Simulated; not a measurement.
Neutral francium, [Rn] 7s1. All-electron calculation, non-relativistic Kohn-Sham, LDA (Slater exchange, Perdew-Wang correlation), spin-polarised, spherical densities, point nucleus. Program: a radial shooting solver on a logarithmic mesh with Libxc functionals. Every spin shell is full or empty, so the densities are truly spherical. Functionals are evaluated on that one density, not self-consistently. Rank these orbital-free kinetic functionals by their error against the exact value of the orbitals, and give that value: Thomas-Fermi, von Weizsacker, TF + vW/9, APBEK, revAPBEK, Perdew 92, Thakkar, LKT, PG1, DePristo-Kress, Ernzerhof.

Answer. Exact: 22463.6 hartree. From best to worst, with 100 (|E| - |E exact|)/|E exact| (equal figures are ties): APBEK +0.06, revAPBEK +0.19, DePristo-Kress -0.19, Ernzerhof -0.46, Perdew 92 -0.65, TF + vW/9 -0.66, Thakkar -0.79, Thomas-Fermi -4.48, PG1 +12.00, LKT +15.41, von Weizsacker -65.61.

Run time: the run behind this took 0.27 s on one thread (processor not recorded).
